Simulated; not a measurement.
Zero-point energy: PBE against B3LYP (VWN5) for 7 period-3 main-group species (kcal/mol; each level at its own relaxed geometries; where no basis is named, def2-SVP; neither functional carries a dispersion term). The species D3 is hexamethylcyclotrisiloxane, (Me2SiO)3; Vi is vinyl.

```csv
species,quantity,PBE
"Si(Me)3(Vi), singlet",harmonic zero-point energy,93.18
"Si(Me)(OMe)3, singlet",harmonic zero-point energy,100.18
"Si(OMe)4, singlet",harmonic zero-point energy,104.02
"D3, singlet",harmonic zero-point energy,144.66
"Al2(mu-F)2(OH)4, singlet",harmonic zero-point energy,37.10
"Al2(mu-OH)2(OH)4, singlet",harmonic zero-point energy,51.76
"Si(Me)(OEt)2H, singlet",harmonic zero-point energy,114.09
```

### Question
In which direction, and by how much, should these PBE values differ from B3LYP (VWN5)?

### Answer
Over these rows PBE lies above B3LYP (VWN5) in 0 and below it in 7. Mean signed difference -2.41 kcal/mol (median -2.68), mean absolute 2.41 kcal/mol. Range: -3.64 (D3, singlet) to -1.00 (Al2(mu-F)2(OH)4, singlet); the mean absolute value is 2.5 % of the mean B3LYP (VWN5) value.

```
species                                      quantity     PBE  B3LYP (VWN5)  PBE − B3LYP (VWN5)
-------------------------  --------------------------  ------  ------------  ------------------
Si(Me)3(Vi), singlet       harmonic zero-point energy   93.18         95.47               -2.29
Si(Me)(OMe)3, singlet      harmonic zero-point energy  100.18        102.86               -2.68
Si(OMe)4, singlet          harmonic zero-point energy  104.02        106.87               -2.85
D3, singlet                harmonic zero-point energy  144.66        148.30               -3.64
Al2(mu-F)2(OH)4, singlet   harmonic zero-point energy   37.10         38.11               -1.00
Al2(mu-OH)2(OH)4, singlet  harmonic zero-point energy   51.76         53.15               -1.39
Si(Me)(OEt)2H, singlet     harmonic zero-point energy  114.09        117.11               -3.02
```

B3LYP (VWN5) is itself an approximate functional, so these are differences between two approximations. How the rows were picked: each rests on the lowest structure that B3LYP (VWN5) found for a species, here main-group singlets alone, and only if it has the bonds drawn (isomer and cluster sets apart). 8 such values of this class stand on points that pass the checks (modes over 15 cm⁻¹, clear bonding, no singlet with degenerate open orbitals and, where defined, T1 under 0.022 for singlets or 0.03 for open shells and <S²> within 0.1 of the pure value); species with a large T1 in CCSD(T) are not taken. For 7 of them PBE reaches like points (same bonds, angles within 12°, torsions within 30°, angle sums at three-coordinate atoms within 8°) that pass too; the other 1 are left out, so the spread may be understated. All of them are shown. Differences are taken before rounding.
